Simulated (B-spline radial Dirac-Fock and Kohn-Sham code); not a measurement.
# Diagram lines of Rn²⁺

System: the Rn²⁺ ion, configuration 1s2 2s2 2p6 3s2 3p6 3d10 4s2 4p6 4d10 4f14 5s2 5p6 5d10 6s2 6p4, inside a Watson sphere of charge -2 and radius 2.4 Å (a model of the Madelung potential; inside it an electron's potential energy is raised by 12.0 eV).

Input file task.json (cfg lists n, l and occupation; rrms is the nuclear radius in fm):

```json
{"items": [{
  "Z": 86,
  "q": 2,
  "cfg": [[1, 0, 2], [2, 0, 2], [2, 1, 6], [3, 0, 2], [3, 1, 6], [3, 2, 10], [4, 0, 2], [4, 1, 6], [4, 2, 10], [4, 3, 14], [5, 0, 2], [5, 1, 6], [5, 2, 10], [6, 0, 2], [6, 1, 4]],
  "A": 222,
  "rrms": 5.6915,
  "watson": [-2, 2.4],
  "do": ["binding"]
}]}
```

Command: `python xray_run.py task.json out`

The computed values come from a B-spline atomic structure program: Dirac-Fock (average of configuration) total-energy differences with a finite nucleus, the Breit interaction including its frequency dependence, and self-energy and vacuum-polarisation corrections. A line energy is the difference of two single-hole energies; the list is a selection of electric-dipole transitions between resolved j subshells. No correlation.

| line | energy (eV) | wavelength (Å) |
| --- | --- | --- |
| K-N3 | 97594.4 | 0.12704 |
| K-N2 | 97437.1 | 0.12725 |
| K-M3 | 94855.1 | 0.13071 |
| K-M2 | 94234.2 | 0.13157 |
| K-L3 | 83780.6 | 0.14799 |
| K-L2 | 81061.7 | 0.15295 |
| L2-O4 | 17281.6 | 0.71743 |
| L1-N3 | 17257.6 | 0.71843 |
| L1-N2 | 17100.3 | 0.72504 |
| L2-N4 | 16765.2 | 0.73953 |
| L2-N1 | 16231.7 | 0.76384 |
| L3-O5 | 14567.2 | 0.85112 |
